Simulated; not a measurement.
CH₆AlAsS, relaxed with RKS PBE-D4/def2-SVP in the Gaussian-basis code of the program from a rough embedded geometry. The force threshold is 0.03 eV/Å; the program also tests the step.

The species carries charge 0 and has multiplicity 1. The bonds changed during the relaxation, so this is another structure than the one it started from.

Start:

```xyz
10

C     0.227   -0.984   -0.885
As    1.093    0.514   -0.069
Al   -1.012    1.750    0.100
S     0.923   -0.324    2.048
H    -0.685   -1.341   -0.356
H    -0.032   -0.776   -1.979
H     0.959   -1.871   -0.933
H    -1.685    1.920    1.542
H    -1.669    2.396   -1.236
H     1.882   -1.285    1.766
```

By how much does the energy fall, and how many steps does the optimiser take? (Best estimate.)

The calculation gave: 77.30 kJ/mol, in 27 steps, 1 of them rejected.

Which bonds change most? (Best estimate.)

The calculation gave: Al3–S4 from 3.441 to 2.471 Å; As2–S4 from 2.283 to 2.403 Å; C1–As2 from 1.912 to 1.995 Å; C1–H7 from 1.151 to 1.107 Å.

Give the relaxed structure. (An estimate is asked.)

Computed: 
```xyz
10

C     0.307   -1.066   -1.397
As    1.265    0.271   -0.267
Al   -0.734    1.426    0.633
S     0.255   -0.540    1.757
H    -0.781   -1.114   -1.201
H     0.457   -0.732   -2.445
H     0.766   -2.066   -1.275
H    -0.472    2.706    1.556
H    -2.151    0.969    0.046
H     1.088    0.147    2.592
```
